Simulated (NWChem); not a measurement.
# Al2Cl4F2; SMILES of its parts [F][Al]([Cl])[Cl].[F][Al]([Cl])[Cl]

```xyz
8

Al     0.0000     1.4050     0.0000
Al     0.0000    -1.4050     0.0000
F      0.0000     0.0000     1.1688
Cl     1.8367     2.3722     0.0000
Cl    -1.8367     2.3722     0.0000
F      0.0000     0.0000    -1.1688
Cl     1.8367    -2.3722     0.0000
Cl    -1.8367    -2.3722     0.0000
```
Atoms are numbered in this order, from 1.

All runs use the structure optimised with PBE0/def2-SVP.

Q: Give the principal values of the shielding tensors (ppm) of Al1, F3, Cl4 from LDA (Slater exchange, VWN5)/pcSseg-1, GIAO (NWChem), with their diamagnetic and paramagnetic parts as GIAO splits them.

A: 
```
atom    σ11    σ22     σ33  isotropic  diamagnetic  paramagnetic
----  -----  -----  ------  ---------  -----------  ------------
Al1   365.4  395.0   561.5      440.6        796.0        -355.4
F3    263.4  313.6   314.4      297.1        468.2        -171.0
Cl4   858.0  869.4  1082.4      936.6       1148.2        -211.6
```
